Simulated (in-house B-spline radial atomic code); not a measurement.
The outermost shell (largest non-relativistic mean radius) with and without relativity; Dirac values are averaged over j. Computed with a B-spline radial code for spherical atoms: non-relativistic Hartree-Fock and Dirac-Hartree-Fock, averages of the configuration (point nuclei without relativity, finite nuclei with it).

```csv
ion,configuration,outermost shell,radius non-relativistic (bohr),radius Dirac (bohr),radius change (%),level non-relativistic (eV),level Dirac (eV),spin-orbit splitting (eV)
P,[Ne] 3s2 3p3,3p,2.3688,2.369,0.0077672,-9.539,-9.5262,0.056399
Sn,[Kr] 4d10 5s2 5p2,5p,3.2859,3.2627,-0.70549,-6.764,-6.7147,0.44
Ce,[Xe] 4f1 5d1 6s2,6s,4.8685,4.6487,-4.5162,-4.697,-4.9678,-
Eu,[Xe] 4f7 6s2,6s,4.8336,4.588,-5.0812,-4.663,-4.9262,-
Np,[Rn] 5f4 6d1 7s2,7s,4.999,4.2722,-14.539,-4.583,-5.6016,-
Fm,[Rn] 5f12 7s2,7s,4.9327,4.1322,-16.228,-4.575,-5.5498,-
Fl,[Rn] 5f14 6d10 7s2 7p2,7p,3.7465,3.552,-5.1924,-6.172,-6.5675,4.6598
```

Cost: 14 timed runs behind this took 0.06 to 3.4 s of wall time each (median 0.59 s), on one thread (processor not recorded).
